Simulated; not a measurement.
Isoelectronic series with 30 electrons, each ion in its NIST ground configuration. All-electron calculation, Dirac Kohn-Sham, PBEsol, spin-unpolarised, spherical densities, finite nucleus; Fermi nuclear charge, rms radius of each element as measured or else 0.836 A^(1/3) + 0.57 fm. Program: a radial shooting solver on a logarithmic mesh with Libxc functionals. Total energies (hartree) and mean radii <r> (bohr):

\begin{tabular}{lrrrrrr}
ion & configuration & E (hartree) & 4s1/2 & 3d5/2 & 3d3/2 & 3p3/2 \\ \hline
Zn & [Ar] 3d10 4s2 & -1794.65734 & 2.642 & 0.9154 & 0.9067 & 0.7173 \\
Sr8+ & [Ar] 3d10 4s2 & -3159.43433 & 1.199 & 0.4917 & 0.4883 & 0.4988 \\
Pd16+ & [Ar] 3d10 4s2 & -4948.92792 & 0.8235 & 0.3510 & 0.3477 & 0.3770 \\
Xe24+ & [Ar] 3d10 4s2 & -7178.79615 & 0.6301 & 0.2747 & 0.2713 & 0.3022 \\
Sm32+ & [Ar] 3d10 4s2 & -9871.6376 & 0.5091 & 0.2261 & 0.2224 & 0.2516 \\
Yb40+ & [Ar] 3d10 4s2 & -13057.7695 & 0.4253 & 0.1922 & 0.1882 & 0.2151 \\
Pt48+ & [Ar] 3d10 4s2 & -16777.6963 & 0.3631 & 0.1671 & 0.1628 & 0.1875 \\
Rn56+ & [Ar] 3d10 4s2 & -21085.5926 & 0.3147 & 0.1478 & 0.1431 & 0.1658 \\
Pu64+ & [Ar] 3d10 4s2 & -26056.5161 & 0.2757 & 0.1324 & 0.1273 & 0.1483 \\
No72+ & [Ar] 3d10 4s2 & -31798.4861 & 0.2431 & 0.1199 & 0.1144 & 0.1339 \\
Ds80+ & [Ar] 3d10 4s2 & -38465.5833 & 0.2152 & 0.1095 & 0.1036 & 0.1217 \\
\end{tabular}

Cost: 11 timed runs behind this needed 0.1 to 0.14 s of wall time each (median 0.11 s), on one thread (processor not recorded).
